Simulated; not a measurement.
The numbers below are computed, except where a source is named.
Question: These are the eigenvalues of the occupied orbitals of an atom or ion with whole-number occupations (hartree). Level of theory: Dirac Kohn-Sham, BLYP, spin-unpolarised, spherical densities, finite nucleus; Fermi nuclear charge, rms radius of each element as measured or else 0.836 A^(1/3) + 0.57 fm (a radial shooting solver on a logarithmic mesh with Libxc functionals).

1s1/2: -4030.723
2s1/2: -746.9146
2p1/2: -720.4202
2p3/2: -594.2395
3s1/2: -187.3336
3p1/2: -175.1415
3p3/2: -146.2434
3d3/2: -126.5163
3d5/2: -120.5840
4s1/2: -47.26064
4p1/2: -41.77696
4p3/2: -34.32962
4d3/2: -25.47875
4d5/2: -24.10100
4f5/2: -12.48857
4f7/2: -12.13744
5s1/2: -10.59564
5p1/2: -8.50476
5p3/2: -6.80170
5d3/2: -3.73889
5d5/2: -3.49068
6s1/2: -2.02224
6p1/2: -1.43479
6p3/2: -1.16202
6d3/2: -0.51506
6d5/2: -0.49404
5f5/2: -0.48629
5f7/2: -0.46546

Which element is it, and in what charge state? The configuration may be excited. Open shells, if any, are shared by 2j + 1.

Answer: Z = 90, thorium, charge +2: Th2+ in [Hg] 5f2 6p5 6d1. The list shows which subshells hold electrons but not how many an open one holds; the 1s level, -4030.7 hartree, gives Z - s = 89.8 by -(Z - s)^2/2, which with screening and relativity narrows Z to a few neighbours, and the depths of the outer levels then fix element, charge and occupations together.

Time and hardware: the calculation behind this took 0.21 s (wall time) on one thread of Arm Neoverse V2. The host was shared with other jobs.
